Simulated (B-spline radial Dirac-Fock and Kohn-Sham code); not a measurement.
## Subshell cross sections of Pa, photon energy 174 eV

System: atomic protactinium, configuration [Rn] 5f2 6d1 7s2.

These are calculated numbers from a radial B-spline solver; the model is the independent-particle Dirac-Slater model, thresholds from Dirac-Fock. The asymmetry parameter β is from the dipole term alone. Kinetic energies are from the vacuum level. Open shells are spread statistically over j, without multiplet splitting.

The last column is dσ/dΩ = σ/(4π) · [1 + β P₂(cos θ)] at θ = 90° from the polarisation vector of linearly polarised light.

```
subshell  electrons  binding (eV)  kinetic (eV)  σ (kb)      β  dσ/dΩ (kb/sr)
   5d3/2          4         105.5         68.53     502   1.72           5.57
   5d5/2          6         98.05         75.95       ?      ?              ?
   5f5/2       0.86          5.17         168.8    12.8   1.76          0.122
   5f7/2       1.14          4.57         169.4    13.1   1.83         0.0907
      6s          2         53.04         121.0    37.5   0.60           2.08
   6p1/2          2         32.54         141.5    52.0   0.59           2.92
   6p3/2          4         24.11         149.9    91.7  -0.28           8.31
   6d3/2        0.4          4.64         169.4    1.78   1.13         0.0617
   6d5/2        0.6          4.39         169.6    2.25   0.52          0.132
      7s          2          5.15         168.9    4.65   0.91          0.202
```

**Question.** What are σ and β for 5d5/2?

**Answer.** σ = 534 kb, the largest of all subshells and 43 % of the total, and β = 1.89, which gives dσ/dΩ = 2.43 kb/sr.

At such low photon energies correlation between channels can change these cross sections by tens of per cent.

Run: 7.1 s of CPU time on 1 thread of Neoverse-V1 (shared host), peak memory 0.49 GiB.
